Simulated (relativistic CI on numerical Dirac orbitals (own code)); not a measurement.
**What each ingredient does to the levels of Rg⁶⁴⁺**

Base calculation: Dirac-Coulomb-Breit CI, KLI orbitals optimised for each configuration, QED by a radiative potential, unscaled Slater integrals.

Configuration list (outside the closed core [Ar] 3d10): 4s²4p⁶4d¹⁰4f, 4s²4p⁶4d⁹4f², 4s²4p⁵4d¹⁰4f², 4s²4p⁶4d¹⁰5s, 4s²4p⁶4d¹⁰5p, 4s4p⁶4d¹⁰4f², 4s²4p⁶4d⁹4f5s, 4s²4p⁶4d¹⁰5d, 4s²4p⁶4d⁹4f5p, 4s²4p⁶4d¹⁰5f, 4s²4p⁶4d¹⁰5g, 4s²4p⁵4d¹⁰4f5s, 4s²4p⁶4d¹⁰6s, 4s²4p⁶4d⁹4f5f, 4s²4p⁶4d¹⁰6p, 4s²4p⁶4d¹⁰6d, 4s²4p⁶4d¹⁰6f, 4s4p⁶4d¹⁰5s², 4s²4p⁶4d¹⁰7s, 4s²4p⁶4d¹⁰7p, 4s4p⁶4d¹⁰4f5p, 4s²4p⁶4d¹⁰8s, 4s4p⁶4d¹⁰5s5d, 4p⁶4d¹⁰4f³, 4p⁶4d⁹4f⁴, 4p⁵4d¹⁰4f⁴, 4p⁶4d⁹4f³5s. Double excitations out of closed p, d and f shells are left out; levels of such configurations are missing from the list, as are those of other unlisted configurations, and high levels can miss mixing partners. These lack a partner that the ground configuration has and come out too high: 4s²4p⁶4d⁹4f5p, 4s²4p⁵4d¹⁰4f5s, 4s²4p⁶4d⁹4f5f.

The lowest level and the first level of each name with at least 55 % of one term (blank where a level has no safe partner in the second run):

```json
{"Level": "4s²4p⁶4d¹⁰4f ²F°5/2", "Base (eV)": "0.000", "Shift (eV)": "0.000"}
{"Level": "4s²4p⁶4d¹⁰4f ²F°7/2", "Base (eV)": "44.493", "Shift (eV)": "-0.139"}
{"Level": "4s²4p⁶4d⁹4f² ⁴F3/2", "Base (eV)": "379.943", "Shift (eV)": "+0.364"}
{"Level": "4s²4p⁶4d⁹4f² ⁴K15/2", "Base (eV)": "425.880", "Shift (eV)": "+0.231"}
{"Level": "4s²4p⁶4d⁹4f² ²L17/2", "Base (eV)": "433.660", "Shift (eV)": "+0.228"}
{"Level": "4s²4p⁶4d⁹4f² ²K15/2", "Base (eV)": "448.554", "Shift (eV)": "+0.224"}
{"Level": "4s²4p⁶4d⁹4f² ²I13/2", "Base (eV)": "450.608", "Shift (eV)": "+0.225"}
{"Level": "4s²4p⁶4d⁹4f² ⁴K17/2", "Base (eV)": "470.033", "Shift (eV)": "+0.094"}
{"Level": "4s²4p⁶4d⁹4f² ⁴I15/2", "Base (eV)": "480.054", "Shift (eV)": "+0.098"}
```

At this charge energies of transitions that change n are usually good to better than 1 %, and those within a shell (Δn = 0) to a few per cent.

Question: One thing was changed in a second run, which moved the levels as shown. Which?
A. Breit term removed
B. QED terms removed
C. configuration mixing switched off
D. valence Slater integrals scaled by 0.9

Answer: B. QED terms removed. QED shifts follow the density of s (and p1/2) electrons at the nucleus, so configurations move by their count of such electrons; where none moves, the smaller shifts of p3/2 electrons and of j = l + 1/2 against j = l − 1/2 set the pattern.

LS names give the leading component of a level, which can be under half, so a name can repeat, a term be missing and a line seem to break the LS rules.

Timing: of two timed runs behind this, the shorter took 3 s of wall time and the longer 4.3 s, on one thread of Intel Xeon Platinum 8375C (Ice Lake). The hosts were shared with other jobs, which can slow a run.
